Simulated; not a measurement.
Reactions of `N[SiH2][SiH3]`.

Calculated with an electronic-structure code (gas phase, PBE0-D4/def2-TZVP geometries, no zero-point term in ΔE). CCSD(T)/CBS adds triple-zeta CCSD(T) − MP2 to the extrapolated MP2 energy (def2 sets, frozen cores). Small cases extrapolate CCSD(T) itself. One conformer a species, not always the lowest.

**Question.** Order these by ΔE at CCSD(T)/CBS, lowest first. (Best estimate.)
A. `N[SiH2][SiH3]` → SiH₄ + `N[SiH]`
B. `N[SiH2][SiH3]` + `N[SiH2]F` → `F[SiH2]N[SiH2][SiH3]` + NH₃
C. `N[SiH2][SiH3]` + `OCO` → `N[SiH2]OCO` + SiH₄
D. `N[SiH2][SiH3]` + `CO[SiH2]S` → `CO[SiH2]S[SiH3]` + `N[SiH3]`
E. `N[SiH2][SiH3]` + `CBN` → `CBN[SiH3]` + `N[SiH3]`
F. `N[SiH2][SiH3]` + `C=CCF` → `C=C([SiH3])CF` + `N[SiH3]`

**Answer.** C (-26.3 kcal/mol), D (-17.4 kcal/mol), E (-9.8 kcal/mol), B (-2.8 kcal/mol), F (-0.5 kcal/mol), A (+36.2 kcal/mol).

Largest T1 diagnostic: 0.015, for `N[SiH]`.

Extrapolated directly: `N[SiH2][SiH3]` → SiH₄ + `N[SiH]`.

Wall times of runs on species here: PBE0-D4/def2-TZVP vibrational analysis (10 runs), 7.5 s to 3.7 min each. They ran on 2 to 4 threads of AMD EPYC 7R13 or Arm Neoverse V2 (where recorded), plus one NVIDIA H100 GPU for one of the runs. Some shared hosts and GPUs; development build.
